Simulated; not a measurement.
All-electron atom: Rn XXXVIII in [Kr] 4d10 4f3.

Calculated with a radial shooting solver on a logarithmic mesh with Libxc functionals: Dirac Kohn-Sham, BLYP, spin-unpolarised, spherical densities, finite nucleus; open shells fill j = l - 1/2 first; Fermi nuclear charge, rms radius 5.6915 fm.

Energy parts (hartree):
| part | energy |
|---|---|
| total | -22841.1877 |
| kinetic | 27193.9531 |
| electron-nucleus | -55506.2707 |
| Hartree | 5836.9277 |
| exchange-correlation | -365.7978 |

Orbitals (lengths in bohr, moments of r in powers of bohr; r(90%) holds 90 % of the orbital's charge):
orbital  occ.  eigenvalue (hartree)  r(90%)       <r^4>      <r>  small-component weight
1s1/2       2             -3668.747  0.0277   2.787e-07  0.01505                1.09e-01
2s1/2       2             -711.6156  0.0985  0.00003909  0.06253                2.53e-02
2p1/2       2             -687.0743  0.0857  0.00002275  0.05103                2.55e-02
2p3/2       4             -585.9839  0.0982  0.00003891  0.06045                2.21e-02
3s1/2       2             -214.7633   0.238    0.001370   0.1619                8.68e-03
3p1/2       2             -203.6419   0.230    0.001173   0.1526                8.63e-03
3p3/2       4             -180.5471   0.253    0.001721   0.1693                7.66e-03
3d3/2       4             -162.4714   0.227    0.001105   0.1466                7.52e-03
3d5/2       6             -157.6338   0.234    0.001236   0.1516                7.27e-03
4s1/2       2             -87.35096   0.483     0.02371   0.3394                3.42e-03
4p1/2       2             -82.42059   0.484     0.02370   0.3364                3.34e-03
4p3/2       4             -75.71326   0.522     0.03219   0.3645                3.01e-03
4d3/2       4             -67.78529   0.521     0.03121   0.3557                2.85e-03
4d5/2       6             -66.43559   0.532     0.03386   0.3636                2.77e-03
4f5/2       3             -56.61887   0.507     0.02718   0.3376                2.48e-03
4f7/2       0             -56.23635   0.511     0.02812   0.3410                2.45e-03
5s1/2       0             -46.46560   0.858      0.2419   0.6162                1.59e-03
5p1/2       0             -44.22440   0.873      0.2578   0.6237                1.54e-03
5p3/2       0             -41.72478   0.926      0.3274   0.6633                1.42e-03

The highest occupied level is 4f5/2 at -1540.7 eV. For comparison, the ionisation energy in NIST's Atomic Spectra Database is 1590 eV (theoretical). In exact Kohn-Sham theory the highest level is minus the ionisation energy, but local and semilocal functionals leave it too shallow, through self-interaction and a potential that decays too fast; potentials with the right tail come closer.

Beside tabulated values, note that spin-unpolarised runs miss the spin-polarisation part of the exchange energy of open shells.

The calculation behind this took 0.11 s of wall time on one thread (processor not recorded).
